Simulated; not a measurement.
Results of a calculation; reference values are marked as such.
Exchange energies: the exact (Fock) value of the Kohn-Sham orbitals and density-functional approximations, as 100 (|E| - |E exact|)/|E exact|, negative where the magnitude is too small. Species: Og [Rn] 5f14 6d10 7s2 7p6; Fe3+ [Ar] 3d5; S4+ [Ne] 3s2; Sr [Kr] 5s2; Fr [Rn] 7s1. Level of theory: non-relativistic Kohn-Sham, LDA (Slater exchange, Perdew-Wang correlation), spin-polarised, spherical densities, point nucleus (a radial shooting solver on a logarithmic mesh with Libxc functionals). Every spin shell is full or empty, so the densities are truly spherical. Functionals are evaluated on that one density, not self-consistently.

functional             Og      Fe3+       S4+        Sr        Fr
exact (hartree)  -645.651  -53.5829  -23.4550  -101.806  -394.238
LDA                 -3.22     -6.50     -8.17     -5.41     -3.70
PBE                 -0.35     -0.44     -0.49     -0.40     -0.37
PW91                0.00     -0.01     -0.07     +0.03     +0.01
PW86                -0.54     +0.26     +0.62     +0.02     -0.45
AM05                -3.08     -5.83     -7.09     -4.99     -3.52
SOGGA               -1.57     -2.92     -3.57     -2.49     -1.78
B86b                -0.06     +0.10     +0.16     +0.07     -0.04
G96                 +0.45     +0.28     +0.13     +0.34     +0.43
APBE                +0.14     +0.52     +0.68     +0.42     +0.19
TPSS                -0.54     +0.09     +0.27     -0.13     -0.48
revTPSS             -0.90     -0.64     -0.41     -0.83     -0.93
MS2                 -0.71     -0.20     +0.15     -0.45     -0.70
MVS                 -0.03     -0.04     -0.31     +0.02     +0.03

Cost: 5 timed runs behind this took 0.25 to 0.71 s of wall time each (median 0.41 s), on one thread (processor not recorded).
